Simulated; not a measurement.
The gradient vanishes at this geometry of H11Si5 (charge +1, point group Cs), a hydrogen-bridged ring reached by rearrangement from a start meant as [H2Si–Si(SiH3)3]+.

```xyz
16

Si    -1.1776     0.4689     1.7777
Si     0.0746    -0.4277    -0.0014
Si    -0.5840     2.1924     0.3379
Si    -1.1390    -1.4208    -1.7891
Si     2.3869    -0.8208     0.3888
H     -0.5018     0.5064     3.0847
H     -2.6133     0.1445     1.7815
H      0.5706     3.0612     0.6280
H      0.2172     1.1273    -0.6618
H     -1.5311     2.6991    -0.6710
H     -0.3113    -1.3214    -3.0069
H     -1.3477    -2.8188    -1.3594
H     -2.4127    -0.6832    -1.9135
H      2.8487     0.2063     1.3448
H      2.4356    -2.1790     0.9681
H      3.0850    -0.7345    -0.9087
```
Charge +1, spin multiplicity 1.

**Question.** Minimum or saddle, according to B3LYP (VWN5)/def2-TZVP, unrestricted as run?

**Answer.** Minimum. Harmonic wavenumbers (cm⁻¹): 64, 77, 80, 88, 92, 103, 247, 312, 349, 374, 407, 422 (the lowest ones). No other multiplicity that converged ends lower. At this point <S²> = 0.00.
